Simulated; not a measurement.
The seaborgium ion Sg8+, configuration [Rn] 5f10 7s2 (not the ground configuration). Method: scalar-relativistic Kohn-Sham, XLYP, spin-polarised, spherical densities, point nucleus; open shells are filled with parallel spins first (spin-orbit coupling, left out, can overturn this in heavy ions); computed with a radial shooting solver on a logarithmic mesh with Libxc functionals.

Local quantities along the radius. ELF = 1/(1 + alpha^2) is the electron localisation function; alpha = (tau - tau_W)/tau_unif compares the Pauli kinetic energy density with that of the uniform gas (summed over spins); r v_xc is r times the local exchange-correlation potential of spin up (hartree bohr); -r V(r) is the screened charge that the Kohn-Sham potential of spin up presents (atomic units). tau is taken from the large components.

r (bohr)     ELF    alpha   r v_xc  -r V(r)
0.0007413  1.000  0.01469  -0.1808    105.5
0.001005   1.000  0.01818  -0.2059    105.2
0.001351   0.999  0.02320  -0.2364    104.9
0.001831   0.999  0.03126  -0.2741    104.5
0.002481   0.998  0.04490  -0.3177    104.0
0.003336   0.995  0.06913  -0.3641    103.3
0.004521   0.986   0.1191  -0.4124    102.4
0.006078   0.951   0.2267  -0.4549    101.2
0.008237   0.810   0.4849  -0.4888    99.65
0.01107    0.505   0.9892  -0.5123    97.74
0.01501    0.333    1.415  -0.5430    95.26
0.02018    0.466    1.070  -0.6385    92.28
0.02735    0.708   0.6426  -0.7864    88.51
0.03706    0.727   0.6124  -0.8797    83.90
0.04983    0.466    1.071  -0.8935    78.54
0.06753    0.382    1.273  -0.9556    72.15
0.0908     0.659   0.7199   -1.181    65.16
0.1231     0.599   0.8180   -1.236    57.22
0.1654     0.329    1.427   -1.189    49.01
0.2242     0.649   0.7358   -1.470    40.62
0.3015     0.623   0.7786   -1.458    32.85
0.4086     0.302    1.522   -1.249    25.78
0.5537     0.615   0.7916   -1.479    19.86
0.7444     0.539   0.9251   -1.463    15.16
1.009      0.486    1.028   -1.321    11.94
1.356      0.425    1.163   -1.091    10.11
1.838      0.265    1.664  -0.8530    9.147
2.472      0.590   0.8332  -0.6353    8.685
3.35       0.854   0.4131  -0.6394    8.642
4.504      0.810   0.4837  -0.1700    8.170

On this mesh the ELF has minima near r = 0.015, 0.058, 0.17, 0.41, 0.87, 1.8 bohr, which separate the shells, and maxima near 0.032 (0.75), 0.11 (0.70), 0.26 (0.71), 0.64 (0.62), 1.2 (0.49), 3.9 (0.87).

Self-consistent cycle (total energy in hartree, residual of the potential): 1: -40429.86516, 5e+01; 2: -40498.60574, 3e+01; 3: -40517.85228, 2e+00; 4: -40516.85279, 2e+00; 5: -40517.14088, 3e-01; 6: -40517.16292, 5e-02; 7: -40517.16462, 7e-03; 8: -40517.16456, 2e-03; 9: -40517.16456, 6e-05; 10: -40517.16456, 2e-05; 11: -40517.16456, 7e-06; 12: -40517.16456, 4e-08; 13: -40517.16456, 2e-08.

Timing: the calculation behind this took 0.4 s on one thread (processor not recorded).
